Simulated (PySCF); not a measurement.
# Finite-field polarisability of Al⁻ (aluminium, charge -1)

[Ne] 3s2 3p2, high-spin 3P determinant. Calculation: PySCF 2.14, in x2c-TZVPPall with one added diffuse shell each of s, p, d type (6s6p4d1f, 51 functions); the spin-free X2C one-electron Hamiltonian (Gaussian nucleus). Frozen: [Ne]. Energy changes in a uniform field (μhartree):

```csv
axis,F (au),HF,MP2,CCSD,CCSD(T)
x,0.0012,-107.980,-93.478,-100.876,-100.921
x,0.0024,-431.830,-374.273,-403.474,-403.643
y,0.00075,-98.906,-86.301,-90.283,-89.977
y,0.0015,-397.322,-345.147,-361.751,-360.386
```

By symmetry the remaining axis equals y.

(1) Derive α along x at CCSD(T) from the two fields.

(2) And the mean polarisability at each level?

The polarisability of an anion needs two sets of diffuse s and p functions; this basis lacks them, so these values show the method and not the converged property.

Results:

(1) With ΔE = −αF²/2 − γF⁴/24, α = −(16 ΔE(F) − ΔE(2F))/(6F²) = 140.2 bohr³.

(2) The components xx, yy, zz at CCSD(T) are 140.2, 319.8, 319.8, the third axis being equal by symmetry to one of the two computed. Means: HF 284.1, MP2 247.8, CCSD 260.6, CCSD(T) 259.9 bohr³.
